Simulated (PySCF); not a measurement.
Level of theory: PBE0-D4/def2-TZVP // PBE0-D3(BJ)/def2-SVP in PySCF. Isolated molecules, 0 K electronic values unless said otherwise. One relaxed conformer stands for a flexible species; it need not be the lowest. Delta-SCF ions had no search for a lower state. 

Reference species (SMILES): `N#[C][GeH2][NH2]` (neutral, multiplicity 1).

```json
{
  "HOMO": "-8.05 eV",
  "vertical ionisation energy (Delta-SCF)": "10.33 eV"
}
```

Changed species: `[GeH2]([NH2])[GeH2][GeH2][C]#N` (n = 3; the reference has n = 1).

### Question
Predict the effect on the HOMO and vertical ionisation energy (Delta-SCF).

### Answer
the HOMO rises by 0.41 eV, to -7.64 eV; the vertical ionisation energy (Delta-SCF) falls by 0.87 eV, to 9.46 eV.
